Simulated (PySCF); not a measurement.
OZn, SMILES [O]=[Zn]. Heavy atoms are numbered as in [Zn:1]=[O:2].

Coordinates come from a PBE0-D3(BJ)/def2-TZVPD optimisation.

Method: PBE0/def2-TZVPD in PySCF.

Mulliken values depend strongly on the basis, most of all with diffuse functions as here. ESP charges are fitted to the potential on shells at 1.4 to 2.0 van der Waals radii. Atomic charges (e), one atom of each kind:

```
atom  ESP fit    IAO  meta-Löwdin  Mulliken
----  -------  -----  -----------  --------
Zn1      0.77   1.16            ?      0.43
O2      -0.77  -1.16            ?     -0.43
```

Complete the blanks. (An estimate is asked for; the answer gives what the named calculation found.)


- Zn1, meta-Löwdin: 1.04
- O2, meta-Löwdin: -1.04
